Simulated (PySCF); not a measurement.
## ¹⁷O chemical shifts

- NMR shieldings at PBE0/pcSseg-1/GIAO
- geometry: PBE0-D3(BJ)/def2-SVP
- run in PySCF
- one averaged value for each set of equivalent atoms, in vacuum, relativity neglected, one computed conformer

Shieldings were converted by a linear fit to measured shifts: ¹⁷O (scatter 14.2 ppm rms vs liquid water, solution or neat liquid). A few per cent of atoms miss by over 2 rms, more outside the fitted compound classes.

Give the ¹⁷O shifts of `CCCO[SiH2]C#C[SiH3]`, `C=CC[C@@H](O[SiH3])C(F)F`, `C[C@@H]1C[SiH2][C@H](F)[C@@H](F)O1`, `C=C[Si]1(O[SiH3])CCC1`.

Answers


```
                          compound             environment  δ (ppm)
               CCCO[SiH2]C#C[SiH3]  oxygen bonded to C, Si     -1.7
          C=CC[C@@H](O[SiH3])C(F)F  oxygen bonded to C, Si    -15.6
C[C@@H]1C[SiH2][C@H](F)[C@@H](F)O1            ether oxygen     61.0
             C=C[Si]1(O[SiH3])CCC1   oxygen bonded to 2 Si     13.6
```

Run times: 4 timed runs behind this (PBE0/pcSseg-1 NMR shielding; inputs of 19 to 20 atoms) took 45 s to 2.2 min of wall time each, on one thread of various Arm Neoverse and Intel Xeon processors. The hosts were shared, so the times are rough.
